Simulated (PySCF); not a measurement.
H$_{3}$AlCl$_{3}$N, charge +1, doublet, geometry from GFN2-xTB (such geometries of metal compounds can be far from the true shape) (a state made from the parent by changing its charge; the spin is typed, not shown lowest); PySCF with R2SCAN/STO-3G.

PySCF was given this input:
```python
from pyscf import gto, scf, dft

mol = gto.Mole()
mol.atom = '''
    Al    0.00085012   -0.01176619   -0.01249503
    Cl    1.98308457    0.46306862    0.29745726
    Cl   -0.90862762   -1.04601420    1.52177131
    Cl   -1.13905497    1.47702095   -0.86977047
    N     0.10292687   -1.42456968   -1.51281343
    H    -0.82124990   -1.76912089   -1.78726367
    H     0.64816276   -2.24633030   -1.23791628
    H     0.53971378   -1.05888185   -2.36347833
'''
mol.basis = 'sto-3g'
mol.charge = 1
mol.spin = 1
mol.verbose = 5
mol.build()

mf = dft.UKS(mol)
mf.xc = 'r2scan'
mf.grids.atom_grid = (50, 194)
mf.kernel()
mf.analyze()
```

It wrote (shortened):

```
PySCF version 2.14.0

[INPUT] verbose = 5
[INPUT] max_memory = 4000
[INPUT] num. atoms = 8
[INPUT] num. electrons = 73
[INPUT] charge = 1
[INPUT] spin (= nelec alpha-beta = 2S) = 1
[INPUT] symmetry False subgroup None
[INPUT] Mole.unit = angstrom
[INPUT] Symbol           X                Y                Z      unit          X                Y                Z       unit  Magmom
[...]
[INPUT] ---------------- BASIS SET ----------------
[INPUT] l, kappa, [nprim/nctr], expnt,             c_1 c_2 ...
[INPUT] H
[...]
                                0.62391373        0.53532814
                                0.1688554         0.44463454
[INPUT] Cl
[...]
                                109.5358542       0.5353281423
                                29.64467686       0.4446345422
[...]
                                9.053563477       0.3995128261
                                2.944499834       0.7001154689
[...]
                                0.5940934274      0.2255954336
                                0.232524141       0.900398426
[...]
                                9.053563477       0.6076837186
                                2.944499834       0.3919573931
[...]
                                0.5940934274      0.5951670053
                                0.232524141       0.462001012
[INPUT] Al
[...]
                                64.01186067       0.5353281423
                                17.32410761       0.4446345422
[...]
                                4.391813233       0.3995128261
                                1.42835397        0.7001154689
[...]
                                0.3893265318      0.2255954336
                                0.1523797659      0.900398426
[...]
                                4.391813233       0.6076837186
                                1.42835397        0.3919573931
[...]
                                0.3893265318      0.5951670053
                                0.1523797659      0.462001012
[INPUT] N
[...]
                                18.052312         0.53532814
                                4.8856602         0.44463454
[...]
                                0.8784966         0.39951283
                                0.2857144         0.70011547
[...]
                                0.8784966         0.60768372
                                0.2857144         0.39195739

nuclear repulsion = 425.954599603166
number of shells = 26
number of NR pGTOs = 132
number of NR cGTOs = 44
basis = sto-3g
[...]
converged SCF energy = -1660.82190443594  <S^2> = 0.75061247  2S+1 = 2.0006124
Total Energy =                       -1660.821904435937540
[...]
spin_pop of  0 Al 3pz      -0.00661
spin_pop of  1 Cl 1s        0.00000
spin_pop of  1 Cl 2s       -0.00000
spin_pop of  1 Cl 3s        0.00104
spin_pop of  1 Cl 2px       0.00000
spin_pop of  1 Cl 2py       0.00003
spin_pop of  1 Cl 2pz       0.00003
spin_pop of  1 Cl 3px       0.00777
spin_pop of  1 Cl 3py       0.17743
spin_pop of  1 Cl 3pz       0.15871
spin_pop of  2 Cl 1s        0.00000
spin_pop of  2 Cl 2s       -0.00000
spin_pop of  2 Cl 3s        0.00104
spin_pop of  2 Cl 2px       0.00004
spin_pop of  2 Cl 2py       0.00000
spin_pop of  2 Cl 2pz       0.00001
spin_pop of  2 Cl 3px       0.27119
spin_pop of  2 Cl 3py       0.03094
spin_pop of  2 Cl 3pz       0.04175
spin_pop of  3 Cl 1s        0.00000
spin_pop of  3 Cl 2s       -0.00000
spin_pop of  3 Cl 3s        0.00104
spin_pop of  3 Cl 2px       0.00004
spin_pop of  3 Cl 2py       0.00001
spin_pop of  3 Cl 2pz       0.00001
spin_pop of  3 Cl 3px       0.23358
spin_pop of  3 Cl 3py       0.06698
spin_pop of  3 Cl 3pz       0.04319
spin_pop of  4 N 1s       -0.00000
spin_pop of  4 N 2s       -0.00053
spin_pop of  4 N 2px      -0.00007
spin_pop of  4 N 2py      -0.00047
spin_pop of  4 N 2pz      -0.00052
spin_pop of  5 H 1s       -0.00002
spin_pop of  6 H 1s       -0.00002
spin_pop of  7 H 1s       -0.00002
 ** Mulliken Spin Density (per atom)  **
spin density of  0 Al =     -0.03315
spin density of  1 Cl =      0.34499
spin density of  2 Cl =      0.34497
spin density of  3 Cl =      0.34484
spin density of  4 N =     -0.00158
spin density of  5 H =     -0.00002
spin density of  6 H =     -0.00002
spin density of  7 H =     -0.00002
 ** Mulliken pop alpha/beta on meta-lowdin orthogonal AOs **
 ** Mulliken pop       alpha | beta **
In total            37.00000 | 36.00000
 ** Mulliken atomic charges   ( Nelec_alpha | Nelec_beta ) **
charge of  0Al =      0.80879  (     6.07903      6.11218 )
charge of  1Cl =     -0.06588  (     8.70544      8.36044 )
charge of  2Cl =     -0.06593  (     8.70545      8.36048 )
charge of  3Cl =     -0.06597  (     8.70541      8.36057 )
charge of  4N =     -0.24005  (     3.61923      3.62081 )
charge of  5H =      0.20967  (     0.39515      0.39517 )
charge of  6H =      0.20968  (     0.39515      0.39517 )
charge of  7H =      0.20969  (     0.39515      0.39517 )

WARN: System has nonzero charge 1; the dipole moment is origin-dependent.
Location of origin: [0. 0. 0.]

Dipole moment(X, Y, Z, Debye):  0.32918, -4.54518, -4.82610
```
